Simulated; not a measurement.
Species: Eu2+. Configuration: [Kr] 4d10 4f7 5s1 5p6 5f1 (not the ground configuration). All-electron calculation, scalar-relativistic Kohn-Sham, PBE, spin-unpolarised, spherical densities, point nucleus. Program: a radial shooting solver on a logarithmic mesh with Libxc functionals.

Normalised radial functions P(r) = r R(r), r in bohr:

r,4p,4d,5s
0.002834,0.0146,0.0001,0.0926
0.003326,0.0191,0.0002,0.1030
0.003903,0.0251,0.0003,0.1138
0.00458,0.0329,0.0005,0.1246
0.005375,0.0430,0.0008,0.1351
0.006307,0.0560,0.0013,0.1447
0.007401,0.0727,0.0020,0.1526
0.008686,0.0939,0.0030,0.1579
0.01019,0.1205,0.0047,0.1593
0.01196,0.1534,0.0071,0.1554
0.01404,0.1935,0.0109,0.1447
0.01647,0.2414,0.0165,0.1256
0.01933,0.2968,0.0249,0.0967
0.02268,0.3587,0.0371,0.0572
0.02662,0.4244,0.0547,0.0073
0.03124,0.4891,0.0798,-0.0511
0.03637,0.5428,0.1126,-0.1111
0.04268,0.5809,0.1591,-0.1725
0.05008,0.5873,0.2203,-0.2232
0.05877,0.5469,0.2978,-0.2517
0.06897,0.4462,0.3913,-0.2461
0.08094,0.2768,0.4972,-0.1972
0.09498,0.0417,0.6069,-0.1021
0.1115,-0.2391,0.7053,0.0305
0.1308,-0.5250,0.7711,0.1781
0.1535,-0.7564,0.7775,0.3049
0.1801,-0.8645,0.6978,0.3682
0.2114,-0.7904,0.5122,0.3322
0.2481,-0.5085,0.2182,0.1843
0.2911,-0.0474,-0.1619,-0.0507
0.3416,0.5058,-0.5788,-0.3079
0.4009,1.0248,-0.9637,-0.4985
0.4667,1.3715,-1.2346,-0.5423
0.5477,1.5055,-1.3690,-0.4039
0.6427,1.4002,-1.3351,-0.0979
0.7542,1.1255,-1.1614,0.2954
0.8851,0.7864,-0.9060,0.6682
1.039,0.4766,-0.6337,0.9262
1.219,0.2486,-0.3957,1.0190
1.43,0.1101,-0.2186,0.9496
1.679,0.0405,-0.1052,0.7655
1.97,0.0121,-0.0433,0.5360
2.312,0.0028,-0.0149,0.3247
2.713,0.0005,-0.0042,0.1686
3.183,0.0001,-0.0009,0.0739
3.736,0.0000,-0.0002,0.0266
4.384,0.0000,0.0000,0.0077
5.144,0.0000,0.0000,0.0017
5.989,0.0000,0.0000,0.0003
7.028,0.0000,0.0000,0.0000
8.248,0.0000,0.0000,0.0000
9.679,0.0000,0.0000,0.0000
11.36,0.0000,0.0000,0.0000
13.33,0.0000,0.0000,0.0000
15.64,0.0000,0.0000,0.0000
18.36,0.0000,0.0000,0.0000

4p: eigenvalue -281.04 eV, 2 radial nodes at r = 0.0974, 0.295 bohr, <r> = 0.600 bohr, 90 % of the charge inside 0.872 bohr. 4d: eigenvalue -157.60 eV, 1 radial node at r = 0.273 bohr, <r> = 0.654 bohr, 90 % of the charge inside 0.984 bohr. 5s: eigenvalue -66.756 eV, 4 radial nodes at r = 0.0272, 0.108, 0.282, 0.670 bohr, <r> = 1.36 bohr, 90 % of the charge inside 1.95 bohr.

Time and hardware: the calculation behind this took 0.18 s of wall time on one thread (processor not recorded).
